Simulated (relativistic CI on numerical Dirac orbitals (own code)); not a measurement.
Computed by Dirac-Coulomb-Breit CI, orbitals from a KLI potential per configuration, model QED, unscaled Slater integrals (own radial code, finite nucleus).

Configurations in the expansion (outside the closed core [Ar] 3d10): 4s2.4p6.4d10.4f12, 4s2.4p6.4d9.4f13, 4s2.4p6.4d10.4f11.5s, 4s2.4p6.4d8.4f14, 4s2.4p6.4d10.4f10.5s2, 4s2.4p6.4d10.4f11.5p, 4s2.4p5.4d10.4f13, 4s2.4p6.4d10.4f10.5s.5p, 4s2.4p6.4d10.4f11.5d, 4s2.4p6.4d10.4f10.5p2, 4s2.4p6.4d10.4f10.5s.5d, 4s2.4p6.4d9.4f12.5s, 4s2.4p6.4d9.4f11.5s2, 4s.4p6.4d10.4f13, 4s2.4p4.4d10.4f14, 4s2.4p6.4d10.4f11.5f, 4s2.4p6.4d8.4f13.5s, 4s2.4p6.4d9.4f12.5p, 4s2.4p6.4d10.4f11.6s, 4s2.4p6.4d10.4f11.5g, 4s2.4p5.4d9.4f14, 4s2.4p6.4d10.4f11.6p, 4s2.4p6.4d10.4f11.6d, 4s2.4p6.4d8.4f13.5d, 4s2.4p5.4d10.4f12.5s, 4p6.4d10.4f14, 4s2.4p6.4d10.4f11.7s, 4s.4p6.4d9.4f14, 4s2.4p4.4d10.4f13.5s, 4s.4p6.4d10.4f12.5s, 4s.4p5.4d10.4f14, 4s.4p5.4d10.4f13.5s, 4p6.4d10.4f13.5s, 4s.4p6.4d10.4f12.6s. Levels of other configurations are missing.

At this charge energies of transitions that change n are usually good to better than 1 %, and those within a shell (Δn = 0) to a few per cent. Terms inside the open d or f shell come out 10 to 20 % too wide with unscaled integrals.

Outline of the computed level scheme of Cm XXXIX. Lowest level of each configuration: 4s2.4p6.4d10.4f12 3H_6 at 0.000 eV; 4s2.4p6.4d10.4f11.5s 5I°_8 at 240.535 eV.

Some strong electric-dipole decays among the lowest 45 levels: 4s2.4p6.4d10.4f11.5s 3D°_1 → 4s2.4p6.4d10.4f12 1D_2 (1.6e+07 s⁻¹); 4s2.4p6.4d10.4f11.5s 3P°_2 → 4s2.4p6.4d10.4f12 1D_2 (1.1e+07 s⁻¹); 4s2.4p6.4d10.4f11.5s 3F°_3 → 4s2.4p6.4d10.4f12 1D_2 (9.2e+06 s⁻¹); 4s2.4p6.4d10.4f11.5s 3D°_3 → 4s2.4p6.4d10.4f12 3F_4 (5.4e+06 s⁻¹); 4s2.4p6.4d10.4f11.5s 3I°_6 → 4s2.4p6.4d10.4f12 3H_5 (4.9e+06 s⁻¹); 4s2.4p6.4d10.4f11.5s 3H°_6 → 4s2.4p6.4d10.4f12 3H_6 (4.8e+06 s⁻¹); 4s2.4p6.4d10.4f11.5s 3G°_4 → 4s2.4p6.4d10.4f12 3F_3 (4.4e+06 s⁻¹); 4s2.4p6.4d10.4f11.5s 3G°_3 → 4s2.4p6.4d10.4f12 3F_3 (4.2e+06 s⁻¹).

LS names give the leading component of a level, which can be under half, so a name can repeat, a term be missing and a line seem to break the LS rules.

Timing: the calculation behind this took 14 s of wall time on one thread (processor not recorded).
